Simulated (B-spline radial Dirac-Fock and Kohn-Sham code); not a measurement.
Hs⁷⁷⁺: scattering cross sections and density moments

System: the Hs⁷⁷⁺ ion in the configuration [Ar] 3d10 4s2 4p1 (predicted ground configuration).

The run's input, task.json:

```json
{"items": [{
  "Z": 108,
  "q": 77,
  "cfg": [[1, 0, 2], [2, 0, 2], [2, 1, 6], [3, 0, 2], [3, 1, 6], [3, 2, 10], [4, 0, 2], [4, 1, 1]],
  "A": 269,
  "rrms": 5.9666,
  "do": ["scatter"],
  "s": [0.0, 0.07, 0.09, 0.1, 0.13, 0.16, 0.19, 0.24, 0.29, 0.36, 0.44, 0.54, 0.66, 0.82, 1.0, 1.23, 1.51, 1.86, 2.28, 2.8, 3.44, 4.22, 5.18],
  "pz": [0, 0.1, 0.14, 0.21, 0.3, 0.43, 0.61, 0.88, 1.3, 1.8, 2.6, 3.8, 5.4, 7.8, 11.0, 16.0, 23.0, 33.0, 48.0, 69.0, 99.0],
  "hv_scatter": [1000, 2000, 5000, 17479.3, 20000, 30000, 50000, 500000]
}]}
```

Launch: `python xray_run.py task.json out`

Level of theory: configuration-average Dirac-Fock orbitals; a B-spline atomic structure program.

```
Sum of ⟨r⟩                          : 3.070 bohr
Sum of ⟨r²⟩                         : 0.4613 bohr²
Sum of ⟨1/r⟩                        : 871.77 per bohr
Langevin diamagnetic susceptibility : -0.365 × 10⁻⁶ cm³/mol
Lamb shielding (α²/3)Σ⟨1/r⟩         : 15470 ppm
```

Coherent scattering is the Thomson cross section weighted by f₀², without anomalous dispersion; incoherent scattering is Klein-Nishina weighted by S. The Lamb formula is the non-relativistic shielding expression. Electron correlation is left out. A dash stands where the photon energy is too low for the impulse approximation behind that column.

```tsv
hν (keV)	coherent (b)	incoherent (b)	incoherent per electron (b)
1	638.8	–	–
2	637.5	–	–
5	628.1	–	–
17.4793	525.2	–	–
20	497.9	–	–
30	392.0	3.518	0.113
50	238.9	5.678	0.183
500	6.608	8.061	0.260
```

Incoherent scattering overtakes coherent scattering between 50 and 500 keV.

Values without a named source are computed, but for edge energies of neutral atoms, which are taken from tables.
